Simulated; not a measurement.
Values are calculated unless marked as measured or tabulated.
Species: At III. Configuration: [Hg] 6p3 (the NIST ground configuration).

Level of theory: scalar-relativistic Kohn-Sham, BLYP, spin-polarised, spherical densities, finite nucleus; open shells are filled with parallel spins first (spin-orbit coupling, left out, can overturn this in heavy ions); Fermi nuclear charge, rms radius 5.5391 fm (a radial shooting solver on a logarithmic mesh with Libxc functionals).

Energy parts (hartree):
total: -22860.0433
kinetic: 26098.4814
electron-nucleus: -57206.0734
Hartree: 8659.1400
exchange-correlation: -411.5914

Orbitals (lengths in bohr, moments of r in powers of bohr; <r^-3> diverges for s and p1/2):
| orbital | occ. | eigenvalue (hartree) | <r> | <r^-3> |
|---|---|---|---|---|
| 1s up | 1 | -3523.701 | 0.01529 | - |
| 1s down | 1 | -3523.698 | 0.01529 | - |
| 2s up | 1 | -639.4538 | 0.06431 | - |
| 2s down | 1 | -639.4528 | 0.06431 | - |
| 2p up | 3 | -544.2200 | 0.05882 | 34180 |
| 2p down | 3 | -544.2182 | 0.05882 | 34180 |
| 3s up | 1 | -156.5423 | 0.1659 | - |
| 3s down | 1 | -156.5408 | 0.1659 | - |
| 3p up | 3 | -129.5101 | 0.1685 | 8039 |
| 3p down | 3 | -129.5084 | 0.1685 | 8039 |
| 3d up | 5 | -103.1308 | 0.1528 | 952.7 |
| 3d down | 5 | -103.1292 | 0.1528 | 952.7 |
| 4s up | 1 | -37.38813 | 0.3633 | - |
| 4s down | 1 | -37.38555 | 0.3633 | - |
| 4p up | 3 | -28.53117 | 0.3885 | 2019 |
| 4p down | 3 | -28.52845 | 0.3884 | 2019 |
| 4d up | 5 | -18.65079 | 0.4064 | 213.7 |
| 4d down | 5 | -18.64777 | 0.4064 | 213.7 |
| 4f up | 7 | -7.84087 | 0.4178 | 45.00 |
| 4f down | 7 | -7.83751 | 0.4177 | 45.01 |
| 5s up | 1 | -7.54258 | 0.7884 | - |
| 5s down | 1 | -7.53534 | 0.7884 | - |
| 5p up | 3 | -4.98498 | 0.8948 | 410.3 |
| 5p down | 3 | -4.97777 | 0.8941 | 410.5 |
| 5d up | 5 | -2.14714 | 1.122 | 30.94 |
| 5d down | 5 | -2.13232 | 1.114 | 31.28 |
| 6s up | 1 | -1.38690 | 1.891 | - |
| 6s down | 1 | -1.32524 | 1.881 | - |
| 6p up | 3 | -0.87078 | 2.348 | 51.38 |
| 6p down | 0 | -0.80385 | 2.379 | 50.85 |

The highest occupied level is 6p up at -23.695 eV. Summed over all electrons, <r^2> = 54.34 bohr^2, which gives a Langevin (diamagnetic) susceptibility term of -43 x 10^-6 cm^3/mol. The density falls to 0.001 e/bohr^3 at r = 4.02 bohr. For comparison, the ionisation energy in NIST's Atomic Spectra Database is 26.58 eV (semi-empirical). In exact Kohn-Sham theory the highest level is minus the ionisation energy, but local and semilocal functionals leave it too shallow, through self-interaction and a potential that decays too fast; potentials with the right tail come closer. The electron density at the nucleus is 3.809e+06 e/bohr^3 (large components only). The spin density at the nucleus is -16.42 e/bohr^3 (1s -1.60, 2s 0.53, 3s 0.57, 4s 0.30, 5s 1.15, 6s -17.38). Spin moment in Bohr magnetons: 3.

Run time: the calculation behind this took 0.38 s of wall time on one thread (processor not recorded).
